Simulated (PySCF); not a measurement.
## From computed data to an observable: dipole moment from atomic charges

B(H)3(CO) (CH3BO), SMILES B.[C-]#[O+] (of its parts, which are bonded in the computed structure), neutral, multiplicity 1. Atoms are numbered in the order given.

```xyz
6

B      0.0000     0.0000    -1.3296
H     -1.0163    -0.5868    -1.6486
H      0.0000     1.1735    -1.6486
H      1.0163    -0.5868    -1.6486
O      0.0000     0.0000     1.3182
C      0.0000     0.0000     0.1747
```
Charge 0, spin multiplicity 1.

The structure is a stationary point at PBE-D3(BJ)/def2-TZVP. The isomer is the one that the SMILES or the coordinates give; other isomers of the formula were not compared.

Charges (e) from PBE/def2-TZVPD in PySCF:

```csv
atom,IAO,ESP fit
B1,-0.568,-0.373
H2,0.077,0.027
H3,0.077,0.027
H4,0.077,0.027
O5,-0.155,-0.156
C6,0.493,0.448
```

The dipole moment of the full density is 1.09 D.

**Question.** What dipole moment does each set of point charges give, and which comes closer to that of the density?

**Answer.** 
μ = Σ q r, and 1 e Å = 4.8032 D.
IAO: Σ q r = (0.000, 0.000, 0.256) e Å, |μ| = 1.23 D.
ESP fit: Σ q r = (0.000, 0.000, 0.235) e Å, |μ| = 1.13 D.
ESP fit comes closer in size. Point charges leave out the atoms' own dipoles (lone pairs, polarised bonds); fits to the potential absorb them, partitions of the density don't.
